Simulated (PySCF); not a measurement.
**EPR parameters of C7H8NSi**

Compound: C7H8NSi (doublet state).
Structure used (GFN2-xTB), in Å, numbered top down from 1:
```
atom  x, y, z in Å
N1    -1.8098   -1.5744    1.9663
C2    -2.0548   -0.6199    1.1769
C3    -1.0167   -0.0452    0.3319
C4    -1.3113    1.0407   -0.5018
C5    -0.3167    1.5789   -1.3032
C6     0.9580    1.0561   -1.2857
C7     1.2854   -0.0346   -0.4541
Si8    2.9757   -0.7483   -0.4247
C9     0.2677   -0.5687    0.3461
H10   -2.6044   -1.9025    2.5102
H11   -3.0451   -0.1516    1.0629
H12   -2.3089    1.4553   -0.5167
H13   -0.5431    2.4169   -1.9476
H14    1.7228    1.4887   -1.9157
H15    3.3009   -1.8284    0.4814
H16    4.0328   -0.1433   -1.2109
H17    0.4605   -1.4075    0.9979
```

The hyperfine couplings belong to this conformer and change with its torsions.

As a line formula: `[H]/N=C/c1cccc([SiH2])c1` [radical].

Theory: UKS B3LYP, pcH-1 on C H N Si, non-relativistic, mean-field spin-orbit, GIAO (PySCF). The structure is a single GFN2-xTB conformer in the gas phase; no vibrational or solvent corrections. Couplings are sensitive to structure, and on GFN2-xTB geometries they can be far from those on DFT ones, by a factor of two or more for some ions and for spin on atoms past the first row. The SCF solution wasn't tested for stability.

```
g1, g2, g3                      : 2.00218, 2.00370, 2.00491
g_iso                           : 2.00360
Form of g                       : rhombic: the two nearest values differ by 44 % of g3 − g1
⟨S²⟩                            : 0.7618 (exact 0.7500)
α and β electrons               : 36, 35
HOMO–LUMO gap, α and β orbitals : 3.11, 4.64 eV
Total energy                    : -615.76567 Eh
```

Isotropic coupling and dipolar principal values T1 to T3, in MHz; ρ(0) is the spin density at the nucleus:

| atom | isotope | a_iso | of which spin–orbit | T1 | T2 | T3 | Mulliken spin population | ρ(0) (bohr⁻³) |
| --- | --- | --- | --- | --- | --- | --- | --- | --- |
| N1 | 14N | -0.8 | 0.0 | -1.9 | 0.9 | 1.0 | -0.02 | -0.0024 |
| C2 | 13C | 2.7 | 0.0 | -1.1 | -0.4 | 1.5 | 0.01 | 0.0024 |
| C3 | 13C | -11.1 | 0.0 | -7.5 | 3.3 | 4.2 | -0.06 | -0.0099 |
| C4 | 13C | 12.0 | 0.0 | -10.5 | -9.4 | 19.9 | 0.14 | 0.0107 |
| C5 | 13C | -10.8 | 0.0 | -7.9 | 3.5 | 4.4 | -0.07 | -0.0096 |
| C6 | 13C | 11.9 | 0.0 | -9.3 | -8.8 | 18.2 | 0.11 | 0.0106 |
| C7 | 13C | -25.9 | 0.0 | -9.3 | 3.9 | 5.5 | -0.11 | -0.0230 |
| Si8 | 29Si | -140.7 | 1.2 | -179.1 | 89.4 | 89.7 | 0.98 | 0.1597 |
| C9 | 13C | 12.7 | 0.0 | -10.4 | -9.8 | 20.2 | 0.12 | 0.0113 |
| H10 | 1H | 1.4 | 0.0 | -0.6 | -0.2 | 0.8 | 0.00 | 0.0003 |
| H11 | 1H | -0.9 | 0.0 | -0.4 | -0.4 | 0.9 | 0.00 | -0.0002 |
| H12 | 1H | -8.7 | 0.0 | -5.3 | -0.1 | 5.4 | -0.01 | -0.0019 |
| H13 | 1H | 3.1 | 0.0 | -1.3 | -0.6 | 1.9 | 0.00 | 0.0007 |
| H14 | 1H | -7.7 | 0.0 | -1.7 | -1.4 | 3.2 | -0.01 | -0.0017 |
| H15 | 1H | -48.2 | 0.0 | -12.1 | 4.8 | 7.4 | -0.05 | -0.0108 |
| H16 | 1H | -47.6 | 0.0 | -12.2 | 4.7 | 7.5 | -0.05 | -0.0107 |
| H17 | 1H | -8.6 | 0.0 | -2.1 | -1.6 | 3.7 | -0.01 | -0.0019 |

The Mulliken spin populations are largest on Si8 (+0.98), C4 (+0.14), C9 (+0.12) and C6 (+0.11). No atom but Si8 exceeds +0.15. The angles at Si8 add up to 359.7°, so it is planar; its axial dipolar tensor and the negative couplings of its protons fit spin in a p orbital normal to that plane.

Axes: g1 is normal to the molecular plane and g3 points within 1° of the C7–Si8 bond.

Under fast tumbling the dipolar parts average out, and these isotropic splittings remain (the largest six): 2 × 1H (H15/H16, I = 1/2, 3 lines) with 1.71 mT, 1 × 1H (H12, I = 1/2, 2 lines) with 0.31 mT, 1 × 1H (H17, I = 1/2, 2 lines) with 0.31 mT, 1 × 1H (H14, I = 1/2, 2 lines) with 0.27 mT, 1 × 1H (H13, I = 1/2, 2 lines) with 0.11 mT and 1 × 1H (H10, I = 1/2, 2 lines) with 0.05 mT.

Means are taken over nuclei equivalent by connectivity, which assumes that they swap fast.

The 13C coupling of C7 (-25.9 MHz) shows only in satellite lines or after enrichment, since that isotope makes up about 1.07 % of natural carbon.

The 29Si coupling of Si8 (-140.7 MHz) shows only in satellite lines or after enrichment, since that isotope makes up about 4.7 % of natural silicon.

The spin density at the nucleus, in bohr⁻³, is negative for C7 (-0.0230), H15/H16 (-0.0107) and C3 (-0.0099), for instance. A restricted open-shell determinant has no negative spin density anywhere; here it arises because α and β orbitals differ (spin polarisation).

On one thread, AMD EPYC (x86_64), on a shared host, this took 4.1 min of wall time (with the writing of density and orbital grids) and 1.1 GiB of memory at its peak.
